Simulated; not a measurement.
The numbers below are computed, except where a source is named.
Cd2+, configuration [Ar] 3d10 4s1.5 4p6 4d10 5d0.5 (fractional occupations, a model configuration).

Code: a radial shooting solver on a logarithmic mesh with Libxc functionals. Model: scalar-relativistic Kohn-Sham, PBE, spin-polarised, spherical densities, point nucleus; open shells are filled with parallel spins first (spin-orbit coupling, left out, can overturn this in heavy ions).

Energy parts (eV):
part                       energy
total                 -152152.266
kinetic                158326.750
electron-nucleus      -366765.854
Hartree                 60464.628
exchange-correlation    -4177.790

Orbitals (lengths in bohr, moments of r in powers of bohr; r(max) is where P^2 peaks):
| orbital | occ. | eigenvalue (eV) | <r> | r(max) | <r^4> |
|---|---|---|---|---|---|
| 1s up | 1 | -26552.31 | 0.03040 | 0.01968 | 4.064e-06 |
| 1s down | 1 | -26552.15 | 0.03040 | 0.01968 | 4.064e-06 |
| 2s up | 1 | -3963.735 | 0.1317 | 0.1112 | 0.0007172 |
| 2s down | 1 | -3963.605 | 0.1317 | 0.1112 | 0.0007172 |
| 2p up | 3 | -3559.237 | 0.1149 | 0.08898 | 0.0005148 |
| 2p down | 3 | -3559.108 | 0.1149 | 0.08898 | 0.0005148 |
| 3s up | 1 | -759.6331 | 0.3583 | 0.3238 | 0.03298 |
| 3s down | 1 | -759.4626 | 0.3583 | 0.3239 | 0.03296 |
| 3p up | 3 | -626.9358 | 0.3570 | 0.3171 | 0.03515 |
| 3p down | 3 | -626.7573 | 0.3570 | 0.3171 | 0.03512 |
| 3d up | 5 | -419.2715 | 0.3347 | 0.2658 | 0.03309 |
| 3d down | 5 | -419.0871 | 0.3346 | 0.2658 | 0.03304 |
| 4s up | 1 | -130.8834 | 0.8757 | 0.7942 | 1.128 |
| 4s down | 0.5 | -130.2076 | 0.8767 | 0.7945 | 1.134 |
| 4p up | 3 | -91.7129 | 0.9531 | 0.8433 | 1.687 |
| 4p down | 3 | -91.1072 | 0.9548 | 0.8441 | 1.701 |
| 4d up | 5 | -35.4608 | 1.214 | 0.9692 | 5.739 |
| 4d down | 5 | -35.0273 | 1.219 | 0.9720 | 5.808 |
| 5d up | 0.5 | -8.9205 | 4.513 | 4.032 | 792.2 |

The highest occupied level is 5d up at -8.921 eV. Summed over all electrons, <r^2> = 39.30 bohr^2, which gives a Langevin (diamagnetic) susceptibility term of -31.1 x 10^-6 cm^3/mol. Spin moment in Bohr magnetons: 1. The density falls to 0.001 e/bohr^3 at r = 3.64 bohr.

The run behind this took 0.21 s on one thread (processor not recorded).
